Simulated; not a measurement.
Born–Oppenheimer molecular dynamics of H4O3Si (8 atoms, charge 0, multiplicity 1). It starts at the highest image of a converged band. Of that band: Neighbouring images differ by up to 3.0 eV, so the band resolves the path poorly. A vibrational analysis at the climbing image gives one clearly imaginary mode, 2020i cm⁻¹: a first-order saddle point.

Theory: RHF/def2-SVP.

```yaml
ensemble: NVE (velocity Verlet)
time_step: 0.5 fs
steps_asked: 200
starting_velocities_drawn_for: 300 K
seed: 10267
```

First frame:

```xyz
8
Properties=species:S:1:pos:R:3
Si -0.352 0.020 0.530
H 0.910 -0.134 1.525
O 1.494 -0.010 0.404
H 1.942 -0.763 0.027
O -0.869 1.342 -0.285
H -1.116 1.235 -1.192
O -0.818 -1.247 -0.433
H -0.960 -2.092 -0.036
```

(1) What does the run give?

(2) What happens to the structure?

(3) How do temperature and energy run in time?

Results:

(1) The run went to its last step.

| Item | Value |
| --- | --- |
| steps done | 200 |
| time covered | 100 fs |
| mean temperature over the second half | 2727 K |
| spread of the potential energy over the second half | 92.3 meV per atom |
| mean potential energy of the second half above the start | -235.5 meV per atom |

The conserved energy stayed within 2.5 meV per atom of its start (net change -0.58 meV per atom), so the integration is sound. The kinetic energy rose, since the run started high on the potential surface and went downhill. A run of 0.1 ps of so small a system gives no equilibrium averages. The orbitals stay closed-shell, which can raise the energy where a bond breaks towards radicals; this wasn't checked here.

(2) Between its relaxed ends the band would form H2–O3 and break Si1–H2, Si1–O3. These pairs go: H2–O3 1.27 → 2.49 Å, Si1–H2 1.61 → 1.53 Å, Si1–O3 1.85 → 1.83 Å. In the last frame they stand as before the step (other bonds may differ from the relaxed reactants and products). These pairs come and go: their bonding changes 8 times, last at 97 of 100 fs, so the outcome isn't settled. It ends as one piece, H4O3Si. Pairs count as bonded within 1.25 times the sum of covalent radii (0.12 Å more for H–H). This is one draw of velocities; another would differ in detail.

(3) 
```
time (fs)  T (K)  potential energy less start (eV)  conserved less start (meV/atom)
        0    300                             0.000                             0.00
        5    126                             0.136                             0.12
       10     64                             0.184                             0.15
       15    223                             0.060                             0.06
       20    580                            -0.214                             0.34
       25   4039                            -2.904                            -0.56
       30   3937                            -2.822                            -0.16
       35   2075                            -1.377                            -0.01
       40   1563                            -0.985                            -0.66
       45   4148                            -2.998                            -1.69
       50   2779                            -1.922                             0.06
       55   2079                            -1.379                             0.11
       60   3573                            -2.555                            -2.02
       65   2913                            -2.040                            -1.72
       70   2208                            -1.480                             0.07
       75   2761                            -1.908                             0.02
       80   4571                            -3.322                            -1.20
       85   1572                            -0.988                            -0.17
       90   2018                            -1.333                             0.00
       95   3322                            -2.344                            -0.06
      100   4553                            -3.303                            -0.58
```

Run time: 3.4 min on 1 thread of Arm Neoverse V1, with other jobs on the host, peak memory 0.13 GiB.
